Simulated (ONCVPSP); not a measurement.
# Plane-wave convergence, ONCV potential for Mn

ONCVPSP 4.0.1 input, shortened (lines: element, Z, core and valence counts, functional; n l f; lmax; l rc ep ncon nbas qcut; lloc lpopt rc5 dvloc0; l nproj debl; icmod fcfact rcfact), PBE, scalar-relativistic:

```
  Mn 25.00    3    4        4      upf
    1    0    2.00
    2    0    2.00
    2    1    6.00
    3    0    2.00
    3    1    6.00
    3    2    5.50
    4    0    1.50
    2
    0    1.45    0.00    5    8   10.10
    1    1.25    0.00    4    7   10.10
    2    1.40    0.00    4    9   12.20
    4    2    0.85    0.00
    0    2    3.10
    1    3    3.30
    2    1    2.80
    2    0.30    1.10
```

Problem. For each optimised wave give the share of its norm inside rc, the residual kinetic energy above qcut (Ha) and the cutoffs (Ha) for errors of 10, 1, 0.1 and 0.01 mHa per electron.

Solution.

| wave | norm inside rc | residual KE | 10 mHa | 1 mHa | 0.1 mHa | 0.01 mHa |
| --- | --- | --- | --- | --- | --- | --- |
| 3s | 0.951 | 1.3e-06 | 26.5 | 35.1 | 41.4 | 46.7 |
| 4s | 0.041 | 4.4e-07 | 14.5 | 28.4 | 37.1 | 43.7 |
| 3p | 0.839 | 7.8e-08 | 23.5 | 30.5 | 36.6 | 41.7 |
| p projector 2 | 0.047 | 6.0e-07 | 18.6 | 25.9 | 32.2 | 37.2 |
| p projector 3 | 0.063 | 4.6e-06 | 21.9 | 28.7 | 34.1 | 39.8 |
| 3d | 0.664 | 1.1e-06 | 43.2 | 52.5 | 60.0 | 66.3 |

The occupied waves need 53 Ha and 60 Ha for 1 and 0.1 mHa. 1 of 4 tests not solved or not reliable.

Run time: the ONCVPSP run behind this took 4 s of wall time on one thread (processor not recorded).
